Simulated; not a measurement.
Ce3+, configuration [Kr] 4d10 4f1 5s1 5p6 6s1 (not the ground configuration). All-electron calculation, scalar-relativistic Kohn-Sham, PBE, spin-polarised, spherical densities, finite nucleus; open shells are filled with parallel spins first (spin-orbit coupling, left out, can overturn this in heavy ions); Fermi nuclear charge, rms radius 4.8771 fm. Program: a radial shooting solver on a logarithmic mesh with Libxc functionals.

Radial electron density D(r) = 4 pi r^2 rho(r):

```
   r/bohr * D(r) (the largest magnitude, 100, reaches the edge; | marks zero)
 0.002441 |     *
 0.002841 |       *
 0.003281 |         *
  0.00382 |           *
 0.004412 |              *
 0.005136 |                 *
 0.005979 |                     *
 0.006905 |                        *
 0.008039 |                            *
 0.009284 |                                *
  0.01081 |                                    *
  0.01258 |                                      *
  0.01453 |                                        *
  0.01692 |                                         *
  0.01954 |                                        *
  0.02274 |                                       *
  0.02648 |                                     *
  0.03058 |                                    *
   0.0356 |                                    *
  0.04111 |                                      *
  0.04786 |                                          *
  0.05527 |                                               *
  0.06434 |                                                    *
  0.07491 |                                                      *
  0.08651 |                                                     *
   0.1007 |                                                *
   0.1163 |                                           *
   0.1354 |                                       *
   0.1576 |                                        *
    0.182 |                                            *
   0.2119 |                                              *
   0.2448 |                                            *
   0.2849 |                                    *
   0.3291 |                         *
   0.3831 |                  *
    0.446 |                *
    0.515 |                  *
   0.5996 |                   *
   0.6925 |                 *
   0.8061 |             *
   0.9385 |        *
    1.084 |     *
    1.262 |    *
    1.457 |   *
    1.696 |  *
    1.975 | *
    2.281 |*
    2.655 |*
    3.066 *
     3.57 *
    4.123 *
    4.799 *
    5.587 *
    6.453 *
    7.512 *
    8.675 *
```

D(r) has 4 maxima, at r = 0.0172, 0.0761, 0.214, 0.595 bohr, and minima at 0.0329, 0.141, 0.435 bohr, inside which lie 1.95, 11.16, 29.02 electrons.

Run time: the calculation behind this took 0.23 s (wall time) on one thread (processor not recorded).
